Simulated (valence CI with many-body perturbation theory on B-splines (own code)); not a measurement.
**E1 line list for At⁵²⁺**

Calculated by valence CI with perturbative core correlation (CI+MBPT): five valence electrons over a frozen Dirac-Fock core [Ar] 3d10, radial functions for each j: 11 s, 11 p, 10 d, 8 f, 5 g, 2 h, with the one-electron correlation potential Σ1, the two-electron term Σ2, the three-electron term Σ3, Breit, model QED; selected CI, second order for the rest, scaled by the run's own slope (own B-spline code, finite nucleus).

No measured spectrum was set against this ion. As an estimate, large intervals hold to a few tenths of a per cent, small ones and those within an open d or f shell to about a per cent. Among the levels kept, up to 2100 cm⁻¹ of a level comes from second order outside the variational space, and about a tenth of that is noise between levels of different J, which matters for small intervals.

Lines 101 to 150 of 576 in falling wavelength, among levels below 826.10 eV, chosen from the strongest by gf and those to the six lowest levels. Wavelengths and rates use the calculated energies. Electric multipoles are in the length gauge with retardation, E1 and E2 with the static RPA response of the core. Weak lines are less certain than strong ones. Lines between different terms over intervals too small for the method are left out, as are lines whose strength nearly cancels. The highest levels of a list are the least certain.

Levels are named by their leading jj configuration (3d3/2^4 stands for four electrons in 3d with j = 3/2), which in mixed levels can hold well under half, so a name can repeat and another be missing. Letters in brackets count levels of one name in rising energy.

```
λ vac (Å)                               Upper                               Lower   A (s⁻¹)  S (a.u.)
    81.73  (4s 4p1/2^2 4p3/2 4d5/2) J=7/2 [b]  (4s^2 4p1/2 4p3/2 4d5/2) J=7/2 [a]  1.71e+10  3.68e-02
    81.09  (4s 4p1/2 4p3/2^2 4d3/2) J=3/2 [f]          (4s^2 4p3/2^2 4d3/2) J=5/2  3.26e+10  3.43e-02
    72.98          (4s 4p1/2^2 4d3/2^2) J=3/2  (4s 4p1/2^2 4p3/2 4d3/2) J=5/2 [b]  3.11e+10  2.39e-02
    69.41  (4s^2 4p1/2 4p3/2 4d3/2) J=3/2 [a]          (4s^2 4p1/2 4p3/2^2) J=1/2  6.26e+09  4.13e-03
    69.36  (4s^2 4p1/2 4p3/2 4d3/2) J=1/2 [a]          (4s^2 4p1/2 4p3/2^2) J=1/2  5.63e+09  1.85e-03
    66.59  (4s^2 4p1/2 4p3/2 4d3/2) J=5/2 [a]          (4s^2 4p1/2 4p3/2^2) J=5/2  1.60e+10  1.40e-02
    66.28  (4s^2 4p1/2 4p3/2 4d3/2) J=3/2 [a]          (4s^2 4p1/2 4p3/2^2) J=5/2  1.80e+10  1.03e-02
    64.75  (4s 4p1/2^2 4p3/2 4d3/2) J=3/2 [a]          (4s 4p1/2^2 4p3/2^2) J=5/2  3.88e+10  2.08e-02
    64.24      (4s^2 4p1/2 4p3/2 4d3/2) J=7/2          (4s^2 4p1/2 4p3/2^2) J=5/2  2.67e+09  2.80e-03
    64.03  (4s^2 4p1/2 4p3/2 4d3/2) J=3/2 [a]          (4s^2 4p1/2 4p3/2^2) J=3/2  1.05e+10  5.43e-03
    63.99  (4s^2 4p1/2 4p3/2 4d3/2) J=1/2 [a]          (4s^2 4p1/2 4p3/2^2) J=3/2  1.26e+10  3.25e-03
    63.93          (4s^2 4p1/2^2 4d3/2) J=3/2          (4s^2 4p1/2^2 4p3/2) J=3/2  3.14e+10  1.62e-02
    63.38  (4s 4p1/2^2 4d3/2 4d5/2) J=7/2 [b]  (4s 4p1/2^2 4p3/2 4d5/2) J=7/2 [a]  2.85e+10  2.87e-02
    62.84      (4s^2 4p1/2 4d3/2 4d5/2) J=9/2      (4s^2 4p1/2 4p3/2 4d5/2) J=9/2  3.05e+10  3.73e-02
    61.31          (4s 4p1/2^2 4d3/2^2) J=5/2  (4s 4p1/2^2 4p3/2 4d3/2) J=5/2 [a]  2.78e+10  1.89e-02
    61.28  (4s 4p1/2^2 4d3/2 4d5/2) J=7/2 [a]      (4s 4p1/2^2 4p3/2 4d5/2) J=9/2  2.25e+10  2.05e-02
    60.58  (4s^2 4p1/2 4p3/2 4d3/2) J=3/2 [b]          (4s^2 4p1/2 4p3/2^2) J=1/2  3.16e+09  1.39e-03
    60.25  (4s^2 4p1/2 4p3/2 4d3/2) J=1/2 [b]          (4s^2 4p1/2 4p3/2^2) J=1/2  8.00e+08  1.73e-04
    59.58      (4s 4p1/2^2 4d3/2 4d5/2) J=9/2      (4s 4p1/2^2 4p3/2 4d5/2) J=9/2  5.11e+10  5.33e-02
    58.78  (4s^2 4p1/2 4p3/2 4d3/2) J=5/2 [b]          (4s^2 4p1/2 4p3/2^2) J=5/2  4.51e+09  2.71e-03
    58.18  (4s^2 4p1/2 4p3/2 4d3/2) J=3/2 [b]          (4s^2 4p1/2 4p3/2^2) J=5/2  3.38e+09  1.32e-03
    57.89          (4s^2 4p1/2^2 4f5/2) J=5/2          (4s^2 4p1/2^2 4d5/2) J=5/2  1.35e+10  7.74e-03
    56.80  (4s^2 4p1/2 4p3/2 4f7/2) J=7/2 [b]  (4s^2 4p1/2 4p3/2 4d5/2) J=7/2 [b]  2.37e+10  1.72e-02
    56.44  (4s^2 4p1/2 4p3/2 4d3/2) J=3/2 [b]          (4s^2 4p1/2 4p3/2^2) J=3/2  7.92e+08  2.81e-04
    56.30      (4s 4p1/2^2 4p3/2 4f7/2) J=3/2      (4s 4p1/2^2 4p3/2 4d5/2) J=1/2  7.74e+10  2.73e-02
    56.15  (4s^2 4p1/2 4p3/2 4d3/2) J=1/2 [b]          (4s^2 4p1/2 4p3/2^2) J=3/2  2.43e+10  4.24e-03
    55.96  (4s 4p1/2^2 4p3/2 4f7/2) J=7/2 [a]  (4s 4p1/2^2 4p3/2 4d5/2) J=7/2 [a]  4.98e+10  3.45e-02
    55.77  (4s^2 4p1/2 4p3/2 4f7/2) J=5/2 [b]  (4s^2 4p1/2 4p3/2 4d5/2) J=3/2 [b]  4.40e+10  2.26e-02
    55.75  (4s 4p1/2^2 4p3/2 4f5/2) J=5/2 [b]  (4s 4p1/2^2 4p3/2 4d5/2) J=3/2 [a]  3.79e+10  1.95e-02
    54.60  (4s^2 4p1/2 4p3/2 4d5/2) J=3/2 [a]          (4s^2 4p1/2 4p3/2^2) J=1/2  2.81e+09  9.01e-04
    54.34  (4s^2 4p1/2 4p3/2 4d5/2) J=7/2 [a]          (4s^2 4p1/2 4p3/2^2) J=5/2  1.36e+09  8.63e-04
    54.29  (4s 4p1/2^2 4p3/2 4f7/2) J=7/2 [a]  (4s 4p1/2^2 4p3/2 4d5/2) J=5/2 [a]  1.25e+11  7.92e-02
    54.24  (4s 4p1/2^2 4p3/2 4f7/2) J=5/2 [a]  (4s 4p1/2^2 4p3/2 4d5/2) J=3/2 [a]  1.01e+11  4.77e-02
    54.23  (4s 4p1/2^2 4d3/2 4d5/2) J=7/2 [b]  (4s 4p1/2^2 4p3/2 4d3/2) J=5/2 [b]  9.84e+10  6.20e-02
    54.10  (4s 4p1/2^2 4p3/2 4f7/2) J=7/2 [b]  (4s 4p1/2^2 4p3/2 4d5/2) J=7/2 [b]  8.07e+10  5.04e-02
    54.09          (4s^2 4p1/2^2 4f7/2) J=7/2          (4s^2 4p1/2^2 4d5/2) J=5/2  2.48e+11  1.55e-01
    54.00  (4s 4p1/2^2 4p3/2 4f5/2) J=5/2 [b]  (4s 4p1/2^2 4p3/2 4d5/2) J=5/2 [a]  3.83e+10  1.79e-02
    53.99  (4s 4p1/2^2 4p3/2 4d5/2) J=3/2 [a]          (4s 4p1/2^2 4p3/2^2) J=3/2  1.38e+11  4.28e-02
    53.65  (4s 4p1/2^2 4d3/2 4d5/2) J=5/2 [b]  (4s 4p1/2^2 4p3/2 4d3/2) J=5/2 [b]  7.19e+10  3.29e-02
    53.63      (4s 4p1/2^2 4p3/2 4f7/2) J=9/2  (4s 4p1/2^2 4p3/2 4d5/2) J=7/2 [b]  7.80e+10  5.94e-02
    53.34      (4s 4p1/2^2 4p3/2 4f5/2) J=9/2      (4s 4p1/2^2 4p3/2 4d5/2) J=9/2  2.31e+10  1.73e-02
    53.33  (4s 4p1/2^2 4d3/2 4d5/2) J=3/2 [b]  (4s 4p1/2^2 4p3/2 4d3/2) J=1/2 [b]  5.80e+10  1.74e-02
    53.30  (4s^2 4p1/2 4p3/2 4f7/2) J=7/2 [b]  (4s^2 4p1/2 4p3/2 4d5/2) J=5/2 [a]  1.91e+11  1.14e-01
    53.12  (4s^2 4p1/2 4p3/2 4f7/2) J=5/2 [a]  (4s^2 4p1/2 4p3/2 4d5/2) J=3/2 [a]  2.68e+11  1.19e-01
    53.12  (4s^2 4p1/2 4p3/2 4f7/2) J=7/2 [a]  (4s^2 4p1/2 4p3/2 4d5/2) J=7/2 [a]  7.10e+10  4.20e-02
    53.08      (4s 4p1/2^2 4p3/2 4f7/2) J=3/2  (4s 4p1/2^2 4p3/2 4d5/2) J=3/2 [a]  1.97e+11  5.81e-02
    52.93          (4s^2 4p3/2^2 4d5/2) J=1/2                (4s^2 4p3/2^3) J=3/2  1.66e+11  2.43e-02
    52.79  (4s 4p1/2^2 4p3/2 4f7/2) J=5/2 [b]  (4s 4p1/2^2 4p3/2 4d5/2) J=3/2 [b]  3.73e+11  1.62e-01
    52.64  (4s^2 4p1/2 4p3/2 4d5/2) J=3/2 [a]          (4s^2 4p1/2 4p3/2^2) J=5/2  3.11e+10  8.94e-03
    52.59  (4s 4p1/2^2 4p3/2 4f7/2) J=5/2 [a]  (4s 4p1/2^2 4p3/2 4d5/2) J=5/2 [a]  1.31e+11  5.64e-02
```

Cost: the run behind this took 4.1 min on one thread of Intel Xeon 6975P-C (Granite Rapids). The host was shared, so the time is rough.
